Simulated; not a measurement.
Question: Ra IV, 85 electrons, occupied as [Hg] 6p4 7p1 (not the ground configuration). Method: Dirac Kohn-Sham, SOGGA, spin-unpolarised, spherical densities, point nucleus; open shells are shared between the two j in proportion to 2j + 1; computed with a radial shooting solver on a logarithmic mesh with Libxc functionals.

Spin-orbit splittings of the eigenvalues, e(l+1/2) - e(l-1/2), with zeta = 2 splitting/(2l+1) and mean radii in bohr:

| shell | occ. | splitting (eV) | zeta (eV) | <r> j=l-1/2 | <r> j=l+1/2 |
|---|---|---|---|---|---|
| 2p | 6 | 3075 | 2050 | 0.04921 | 0.05890 |
| 3p | 6 | ? | ? | 0.1480 | 0.1656 |
| 3d | 10 | 145.1 | 58.05 | 0.1432 | 0.1484 |
| 4p | 6 | 178.3 | 118.9 | 0.3430 | 0.3787 |
| 4d | 10 | 33.11 | 13.24 | 0.3779 | 0.3889 |
| 4f | 14 | 8.233 | 2.352 | 0.3850 | 0.3906 |
| 5p | 6 | 39.25 | 26.17 | 0.7675 | 0.8485 |
| 5d | 10 | 5.604 | 2.241 | 0.9750 | 1.005 |
| 6p | 4 | 6.674 | 4.449 | 1.811 | 2.006 |
| 7p | 1 | 1.442 | 0.9616 | 3.997 | 4.306 |

Estimate the 3p splitting.

Answer: 700.0 eV (zeta = 466.7 eV).

The run behind this took 0.23 s on one thread (processor not recorded).
